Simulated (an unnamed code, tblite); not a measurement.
Cost and result up the ladder for Ga7Sb7 (14 atoms). Total charge 0; singlet. Geometry: PBE-D4/def2-SVP.

Cartesian coordinates in Å:
```
Ga 1.126 -0.462 -3.653
Ga 1.025 3.466 2.318
Ga 0.320 0.993 -1.235
Ga 0.823 0.579 1.848
Ga -0.745 -1.582 0.446
Ga -0.178 -2.936 -2.140
Ga -1.303 0.889 3.717
Sb 0.059 1.809 -3.668
Sb 2.143 -2.776 -3.235
Sb -1.130 2.421 0.588
Sb 1.006 1.618 4.503
Sb -2.349 -3.133 -0.855
Sb -2.595 0.134 1.529
Sb 1.799 -1.019 -0.163
```

The unnamed code on 2 threads of AMD EPYC 7R13 on a shared host and a share (18 GiB) of an NVIDIA H100 80GB HBM3; xTB runs through tblite on one thread. Times are rough, summed over both states, and most runs start from the orbitals of an earlier one. PBE0-D4/def2-TZVP serves as the yardstick here, not as an exact answer. The other state is a doublet.

In the def2 sets Sb takes a core potential; there is no spin–orbit coupling. The xTB rows come from tblite. Single mean-field runs in def2-TZVP are fitted with def2-universal-jkfit. HOMO above LUMO, or a gap near zero within one spin, warns that the state may not be the lowest or that an electron is smeared out.

Raw xTB energies of ions are shifted by several eV.

```
                         level  functions  wall time
                      GFN1-xTB        126          –
PBE-D4/def2-TZVP (with forces)        686       26 s
         LDA (SPW92)/def2-TZVP        686       28 s
             PBE0-D4/def2-TZVP        686       50 s
```

(1) Estimate what each level gives for the vertical IE (eV).

Results:

(1) 
| level | vertical IE (eV) | difference from PBE0-D4/def2-TZVP (eV) | remarks |
| --- | --- | --- | --- |
| GFN1-xTB | 9.92 | 3.57 | – |
| PBE-D4/def2-TZVP (with forces) | 6.22 | -0.14 | gap within one spin near zero (+1 doublet) |
| LDA (SPW92)/def2-TZVP | 6.43 | 0.07 | gap within one spin near zero (+1 doublet) |
| PBE0-D4/def2-TZVP | 6.36 | 0.00 | – |

Time and hardware: PBE-D4/def2-TZVP single point in the unnamed code (2 runs), 11 to 15 s each on one NVIDIA H100 GPU, with 2 threads; PBE0-D4/def2-TZVP single point in the unnamed code (2 runs), 17 to 34 s each on one NVIDIA H100 GPU, with 2 threads. The times give a sense of scale, and aren't a controlled comparison. The machines and some GPUs were shared, and the unnamed code was a development build.
